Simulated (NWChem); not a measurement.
System: AlH3OF2; SMILES of its parts O.[F][AlH][F]

The following NWChem deck was run.

```
start job
memory heap 200 mb stack 900 mb global 1100 mb
geometry units angstroms noautoz
  Al    -0.242658    -0.503040     0.000000
  H     -0.488271    -2.064700     0.000000
  F     -0.473584     0.382840    -1.428837
  F     -0.473584     0.382840     1.428837
  O      1.720492    -0.072455     0.000000
  H      1.794736     0.518767    -0.781543
  H      1.794736     0.518767     0.781543
end
basis spherical
  * library 6-31g*
end
dft
  xc xtpss03 ctpss03
  iterations 150
  mulliken
end
task dft energy
```

Excerpt of the output:

```
             Northwest Computational Chemistry Package (NWChem) 7.3.0
             --------------------------------------------------------

 CS  symmetry detected

                             Geometry "geometry" -> ""
                             -------------------------

 Output coordinates in angstroms (scale by  1.889725989 to convert to a.u.)

  No.       Tag          Charge          X              Y              Z
 ---- ---------------- ---------- -------------- -------------- --------------
    1 Al                  13.0000    -0.33911850    -0.49287825     0.00000000
    2 H                    1.0000    -0.49706481    -2.06582474     0.00000000
    3 F                    9.0000    -0.61919627     0.37871032     1.42883700
    4 F                    9.0000    -0.61919627     0.37871032    -1.42883700
    5 O                    8.0000     1.59689702     0.04675614     0.00000000
    6 H                    1.0000     1.63798097     0.64120356     0.78154300
    7 H                    1.0000     1.63798097     0.64120356    -0.78154300

 Effective nuclear repulsion energy (a.u.)     175.1602351343

      Symmetry information
      --------------------

 Group name             Cs
 Group number              2
 Group order               2
 No. of unique centers     5

                                 NWChem DFT Module
                                 -----------------

 Summary of "ao basis" -> "ao basis" (spherical)
 ------------------------------------------------------------------------------
       Tag                 Description            Shells   Functions and Types
 ---------------- ------------------------------  ------  ---------------------
 Al                          6-31g*                  8       18   4s3p1d
 H                           6-31g*                  2        2   2s
 F                           6-31g*                  6       14   3s2p1d
 O                           6-31g*                  6       14   3s2p1d

      Symmetry analysis of basis
      --------------------------

        a'         41
        a"         25

            General Information
            -------------------
          SCF calculation type: DFT
          Wavefunction type:  closed shell.
          No. of atoms     :     7
          No. of electrons :    42
           Alpha electrons :    21
            Beta electrons :    21
          Charge           :     0
          Spin multiplicity:     1
          Use of symmetry is: on ; symmetry adaption is: on
          Maximum number of iterations: 150
          AO basis - number of functions:    66
                     number of shells:    32
          Convergence on energy requested:  1.00D-06
          Convergence on density requested:  1.00D-05
          Convergence on gradient requested:  5.00D-04

              XC Information
              --------------
                  TPSS metaGGA Exchange Functional  1.000
             TPSS03 metaGGA Correlation Functional  1.000

             Grid Information
             ----------------
          Grid used for XC integration:  medium
          Radial quadrature: Mura-Knowles
          Angular quadrature: Lebedev.
          Tag              B.-S. Rad. Rad. Pts. Rad. Cut. Ang. Pts.
          ---              ---------- --------- --------- ---------
          Al                  1.25       88           8.0       590
          H                   0.35       45           9.0       434
          F                   0.50       49           8.0       434
          O                   0.60       49           8.0       434
          Grid pruning is: on
          Number of quadrature shells:   276
          Spatial weights used:  Erf1

      Superposition of Atomic Density Guess
      -------------------------------------

 Sum of atomic energies:        -516.85236460

      Non-variational initial energy
      ------------------------------

 Total energy =    -517.277463
 1-e energy   =   -1067.900275
 2-e energy   =     375.462576
 HOMO         =      -0.439926
 LUMO         =       0.022095

      Symmetry analysis of molecular orbitals - initial
      -------------------------------------------------

  Numbering of irreducible representations:

     1 a'          2 a"

  Orbital symmetries:

     1 a'          2 a'          3 a"          4 a'          5 a'
     6 a"          7 a'          8 a'          9 a'         10 a"
    11 a'         12 a'         13 a"         14 a"         15 a'
    16 a'         17 a"         18 a"         19 a'         20 a'
    21 a'         22 a'         23 a'         24 a"         25 a'
    26 a'         27 a"         28 a'         29 a'         30 a'
    31 a"

     ---------------------------------------------
      Total Density - Mulliken Population Analysis
     ---------------------------------------------

    Atom       Charge   Shell Charges
 -----------   ------   -------------------------------------------------------
    1 Al  13    11.64   2.00  2.00  5.97  0.62  0.57  0.21  0.11  0.16
    2 H    1     1.09   0.44  0.65
    3 F    9     9.74   2.00  0.96  3.53  1.02  2.24  0.00
    4 F    9     9.74   2.00  0.96  3.53  1.02  2.24  0.00
    5 O    8     8.93   2.00  0.91  3.02  0.92  2.06  0.01
    6 H    1     0.43   0.34  0.10
    7 H    1     0.43   0.34  0.10

   convergence    iter        energy       DeltaE   RMS-Dens  Diis-err
 ---------------- ----- ----------------- --------- --------- ---------
 d= 0,ls=0.0,diis     1   -519.1943335413 -6.94D+02  2.76D-02  1.03D+00
 d= 0,ls=0.0,diis     2   -518.9367255884  2.58D-01  1.66D-02  4.37D+00
 d= 0,ls=0.0,diis     3   -519.3128213454 -3.76D-01  1.84D-03  2.50D-02
 d= 0,ls=0.0,diis     4   -519.3134220647 -6.01D-04  9.83D-04  1.88D-02
 d= 0,ls=0.0,diis     5   -519.3151101230 -1.69D-03  1.46D-04  4.15D-04
  Resetting Diis
 d= 0,ls=0.0,diis     6   -519.3151501536 -4.00D-05  1.10D-05  6.41D-07
 d= 0,ls=0.0,diis     7   -519.3151502225 -6.89D-08  5.17D-06  5.46D-08

         Total DFT energy =     -519.315150222511
      One electron energy =    -1071.546180892767
           Coulomb energy =      426.548280025132
    Exchange-Corr. energy =      -49.477484489142
 Nuclear repulsion energy =      175.160235134266

 Numeric. integr. density =       41.999992653735

                  Occupations of the irreducible representations
                  ----------------------------------------------

                     irrep           alpha         beta
                     --------     --------     --------
                     a'               14.0         14.0
                     a"                7.0          7.0

                       DFT Final Molecular Orbital Analysis
                       ------------------------------------

 Vector   19  Occ=2.000000D+00  E=-3.089035D-01  Symmetry=a"
              MO Center= -5.9D-01,  3.5D-01,  8.1D-13, r^2= 2.5D+00
   Bfn.  Coefficient  Atom+Function         Bfn.  Coefficient  Atom+Function
  ----- ------------  ---------------      ----- ------------  ---------------
    23      0.434050  3 F  px                37     -0.434050  4 F  px
    27      0.318236  3 F  px                41     -0.318236  4 F  px
    24      0.137445  3 F  py                38     -0.137445  4 F  py
    28      0.101910  3 F  py                42     -0.101910  4 F  py
    53     -0.069723  5 O  pz                17     -0.065714  1 Al d  1

 Vector   20  Occ=2.000000D+00  E=-3.014906D-01  Symmetry=a"
              MO Center= -6.0D-01,  3.3D-01, -8.2D-15, r^2= 2.5D+00
   Bfn.  Coefficient  Atom+Function         Bfn.  Coefficient  Atom+Function
  ----- ------------  ---------------      ----- ------------  ---------------
    24      0.318018  3 F  py                38     -0.318018  4 F  py
    25     -0.314728  3 F  pz                39     -0.314728  4 F  pz
    28      0.237398  3 F  py                42     -0.237398  4 F  py
    29     -0.219410  3 F  pz                43     -0.219410  4 F  pz
    23     -0.110565  3 F  px                37      0.110565  4 F  px

 Vector   21  Occ=2.000000D+00  E=-2.790493D-01  Symmetry=a'
              MO Center= -4.6D-01, -1.2D+00,  7.1D-14, r^2= 2.6D+00
   Bfn.  Coefficient  Atom+Function         Bfn.  Coefficient  Atom+Function
  ----- ------------  ---------------      ----- ------------  ---------------
    20      0.379363  2 H  s                 19      0.273854  2 H  s
    24      0.256720  3 F  py                38      0.256720  4 F  py
     8     -0.228886  1 Al py                28      0.178782  3 F  py
    42      0.178782  4 F  py                 6      0.128976  1 Al s
    10      0.122184  1 Al s                  4      0.106002  1 Al py

 Vector   22  Occ=0.000000D+00  E=-2.400948D-02  Symmetry=a'
              MO Center=  1.3D+00,  4.6D-01,  2.2D-14, r^2= 3.6D+00
   Bfn.  Coefficient  Atom+Function         Bfn.  Coefficient  Atom+Function
  ----- ------------  ---------------      ----- ------------  ---------------
    54      0.878292  5 O  s                 10     -0.597760  1 Al s
    64     -0.553020  6 H  s                 66     -0.553020  7 H  s
    11     -0.292621  1 Al px                56      0.261214  5 O  py
    20      0.213682  2 H  s                 50      0.209048  5 O  s
    52      0.209884  5 O  py                12     -0.184400  1 Al py

 Vector   23  Occ=0.000000D+00  E= 1.719428D-02  Symmetry=a'
              MO Center= -1.3D+00, -4.6D-01, -7.9D-14, r^2= 3.9D+00
   Bfn.  Coefficient  Atom+Function         Bfn.  Coefficient  Atom+Function
  ----- ------------  ---------------      ----- ------------  ---------------
    11      0.743725  1 Al px                10     -0.479524  1 Al s
     7      0.298662  1 Al px                20      0.283878  2 H  s
    26      0.199241  3 F  s                 40      0.199241  4 F  s
    12     -0.162156  1 Al py                 6     -0.146393  1 Al s
    23     -0.119193  3 F  px                27     -0.118743  3 F  px

[...]
```

Level: TPSS/6-31G* (spherical d). Coordinates come from a PBE-D3(BJ)/def2-SVP optimisation.
